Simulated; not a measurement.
Geometry optimisation, RKS B3LYP-D4/STO-3G.

Input file:

```yaml
crystal:
  periodic: [false, false, false]
  atoms:
    - { symbol: O, position_ang: [0.8731, -1.789, 0.1043] }
    - { symbol: C, position_ang: [1.0755, -0.5558, -0.0141] }
    - { symbol: S, position_ang: [2.7135, -0.0074, -0.1506] }
    - { symbol: O, position_ang: [0.2422, 0.4584, -0.0511] }
    - { symbol: Si, position_ang: [-1.4565, 0.1608, 0.0356] }
    - { symbol: H, position_ang: [2.4394, 1.3062, -0.2252] }
    - { symbol: H, position_ang: [-1.884, -0.6568, -1.0875] }
    - { symbol: H, position_ang: [-2.1262, 1.4883, -0.0212] }
    - { symbol: H, position_ang: [-1.7885, -0.4508, 1.3927] }
basis:
  gaussian: { orbitals: STO-3G }
hamiltonian:
  xc: b3lyp
  dispersion: d4
relax:
  f_tol: 0.02
  max_steps: 50
```

Run as:

```bash
$ dft run input.yaml --threads 1 --pin off --max-ram 2048MiB --backend cpu --events-out ev --progress --plain --runs-dir out
```

Q: Where does it end, and by what steps?

A: The forces met the threshold. Limits of this set-up: minimal basis. After 7 steps the energy has fallen by 0.627 eV; O1 moved furthest, 0.33 Å.

```
step  energy less start (eV)  largest force component (eV/Å)  accepted
   0                  0.0000                           4.004       yes
   1                 -0.4840                           2.129       yes
   2                 -0.5966                           0.650       yes
   3                 -0.6048                           1.074       yes
   4                 -0.6237                           0.213       yes
   5                 -0.6269                           0.081       yes
   6                 -0.6274                           0.042       yes
   7                 -0.6274                           0.006       yes
```

```xyz
9
Properties=species:S:1:pos:R:3
O 0.576 -1.657 0.109
C 1.059 -0.504 -0.013
S 2.808 -0.056 -0.138
O 0.234 0.643 -0.069
Si -1.433 0.125 0.060
H 2.523 1.273 -0.237
H -1.822 -0.722 -1.046
H -2.156 1.373 -0.009
H -1.701 -0.521 1.325
```

Whether the end is a true minimum wasn't checked by a vibrational analysis.

Run time: 21 s on 1 thread of Arm Neoverse V1, on a shared host, peak memory 0.12 GiB.
